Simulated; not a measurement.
Reaction (ligand exchange at the Si–C bond): `C[SiH2][SiH](C)F` + HCl → `C[SiH](F)[SiH2]Cl` + CH₄

Isolated molecules relaxed with PBE0-D4/def2-TZVP; ΔE leaves out vibrations. CCSD(T)/CBS is the MP2 limit (def2-TZVPP, def2-QZVPP) plus CCSD(T) − MP2 in def2-TZVPP, frozen cores. This one scheme is used for every species. DFT in def2-TZVPP. One conformer a species, not always the lowest.

`C[SiH2][SiH](C)F`:

```xyz
14

C    -1.282   -0.813   -2.064
Si    0.268   -0.420   -1.082
Si   -0.230    0.482    1.025
C     1.276    0.776    2.077
F    -1.204   -0.547    1.798
H    -1.904   -1.532   -1.526
H    -1.874    0.090   -2.230
H    -1.029   -1.239   -3.037
H     1.110    0.573   -1.813
H     1.095   -1.649   -0.904
H    -0.998    1.753    0.880
H     0.995    1.165    3.059
H     1.845   -0.146    2.220
H     1.931    1.508    1.596
```

HCl:

```xyz
2

Cl    0.203    0.133   -0.592
H    -0.203   -0.133    0.592
```

`C[SiH](F)[SiH2]Cl`:

Z-matrix (Å, degrees):
```
C
Si 1 1.856
H 1 1.093 2 109.7
H 1 1.093 2 110.7 3 -119.5
H 1 1.092 2 111.3 3 119.7
F 2 1.610 1 109.5 3 -179.0
Si 2 2.348 1 111.3 3 -59.1
H 2 1.487 1 110.9 3 62.8
Cl 7 2.071 2 105.5 1 57.9
H 7 1.485 2 113.7 1 175.8
H 7 1.486 2 113.0 1 -59.4
```

CH₄:

```xyz
5

C     0.000    0.000    0.000
H    -0.601   -0.175   -0.892
H    -0.656    0.218    0.842
H     0.666    0.845   -0.170
H     0.590   -0.889    0.220
```

| level | ΔE (kJ/mol) |
| --- | --- |
| PBE-D4 | -97.9 |
| r2SCAN0-D4 | -103.4 |
| CAM-B3LYP-D4 | -102.0 |
| PBE | -98.1 |
| revPBE | -99.1 |
| PBE0 | -99.7 |
| CAM-B3LYP | -102.0 |
| CCSD(T)/def2-SVP | -95.4 |

Problem. What does CCSD(T)/CBS give? (Estimate.)

Solution. Computed: -100.8 kJ/mol. The listed levels differ from it by 2.9, -2.6, -1.2, 2.7, 1.7, 1.1, -1.2, 5.4 kJ/mol.

Problem. What do rigid-rotor, harmonic-oscillator terms from PBE0-D4/def2-TZVP frequencies (298.15 K, 1 bar) make of the CCSD(T)/CBS value? (An estimate is asked.)

Solution. The program gave: ΔZPE = +8.1 kJ/mol, ΔH = -93.4 kJ/mol, ΔS = -6 J/(mol·K), ΔG = -91.6 kJ/mol. Modes under 50 cm⁻¹ make the entropy rough.

Largest T1 diagnostic among the species: 0.011.

In def2-TZVPP, CCSD(T) changes the Hartree–Fock value by +15.0 kJ/mol (the triples alone add +0.8 kJ/mol) and MP2 changes it by +9.7 kJ/mol. At CCSD(T), def2-SVP lies +5.4 kJ/mol from the extrapolated value and def2-TZVPP +4.2 kJ/mol. Leaving LDA and LC-ωPBE aside and taking each functional with its dispersion term where it has one, the values, not all of them listed here, spread over 10.1 kJ/mol, from BHLYP-D4 to revPBE-D4. LDA lies +5.8 kJ/mol from PBE without D4.

CCSD(T)/CBS has its own doubt, a few kJ/mol and more with outer-core shells, so smaller differences from it don't rank the levels.

Wall-clock times of runs on species here (2 to 14 atoms): revPBE-D4/def2-TZVPP single point (4 runs), 0.2 to 2 s each on 2 to 4 threads; BHLYP-D4/def2-TZVPP single point (4 runs), 0.25 to 3.2 s each on 2 to 4 threads; r2SCAN0-D4/def2-TZVPP single point (4 runs), 0.5 to 4.5 s each on 2 to 4 threads; LC-wPBE/def2-TZVPP single point (2 runs), 1.8 to 2.6 s each on 4 threads; PBE0-D4/def2-TZVP relaxation (4 runs), 0.65 to 30 s each on 2 to 4 threads; PBE0-D4/def2-TZVP vibrational analysis (4 runs), 1.5 s to 2.2 min each on 2 to 4 threads. They ran on AMD EPYC 9R45 or Intel Xeon at 2.8 GHz (where recorded). Some hosts were shared, so the times are rough. The program was a development build.
